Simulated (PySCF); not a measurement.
**[NiH(CO)3]-: computed shieldings and shifts**

[NiH(CO)3]-, [C3HNiO3]-.

Cartesian coordinates in Å; atom numbers follow the order of the lines, from 1:
```xyz
8

Ni    0.0098    0.0046    0.0640
H    -0.1083    0.2615    1.5890
C     1.7541   -0.0657   -0.1097
O     2.9133   -0.0964   -0.1172
C    -0.7970    1.4364   -0.5507
O    -1.3480    2.4130   -0.8468
C    -0.8534   -1.5171   -0.0683
O    -1.4323   -2.5219   -0.0440
```

Total charge -1.

GIAO calculations in PySCF on the PBE0-D3(BJ)/def2-SVP structure: isolated species, non-relativistic, equivalent atoms averaged; basis pcSseg-1 (pcSseg-2 on Ni).

Problem. Give the isotropic shieldings (ppm) with B3LYP, PBE, PBE0.

Solution. 
```
             atoms                     environment  B3LYP    PBE   PBE0
               Ni1             Ni bonded to 3 C, H  -1482  -1167  -1483
          O4/O6/O8              oxygen bonded to C  -73.8  -64.0  -72.5
          C3/C5/C7          carbon bonded to Ni, O  -50.3  -37.1  -45.3
                H2  hydrogen on a Ni bonded to 3 C  32.11  32.22  31.78
HOMO–LUMO gap (eV)                               –   4.83   3.37   5.25
```

Problem. And the chemical shifts, against references computed in the same way?

Solution. 
```
   atoms  nucleus, reference  B3LYP    PBE   PBE0
O4/O6/O8            17O, H2O  407.8  398.7  407.0
C3/C5/C7            13C, TMS  229.5  217.1  229.7
      H2             1H, TMS  -0.73  -1.02  -0.51
```

Problem. Which part of the shielding of Ni1 depends on the functional?

Solution. Diamagnetic: B3LYP 2289, PBE 2289, PBE0 2290 ppm; paramagnetic: B3LYP -3771, PBE -3456, PBE0 -3774 ppm. The diamagnetic part, set mainly by inner electrons, hardly moves; the paramagnetic part goes with low-lying magnetically allowed excitations and carries the spread.

Problem. What couplings does PBE/pcJ-1 (pcSseg-1 on Ni) give?

Solution. 1J(C3,O4) = 34.2, 2J(H2,C3) = -9.3, 2J(C3,C5) = 4.4 Hz (averaged over equivalent pairs; isotopes 13C, 17O, 1H).

Unscaled 17O shifts of doubly bonded oxygen tend to come out too high, by tens of ppm or more. Experimental scales use liquid or dissolved standards, which lie at an offset from isolated H2O (liquid H2O: subtract about 36 ppm).

Wall-clock times with 8 atoms in the input: B3LYP/pcSseg-1 Ni:pcSseg-2 NMR shielding, 18 s; PBE0/pcSseg-1 Ni:pcSseg-2 NMR shielding, 28 s; PBE/pcSseg-1 Ni:pcSseg-2 NMR shielding, 49 s; PBE/pcJ-1 Ni:pcSseg-1 indirect spin-spin coupling, 2.3 min. They ran on one thread of Arm Neoverse V2. Each time covers all that its run computed. The hosts were shared with other jobs.
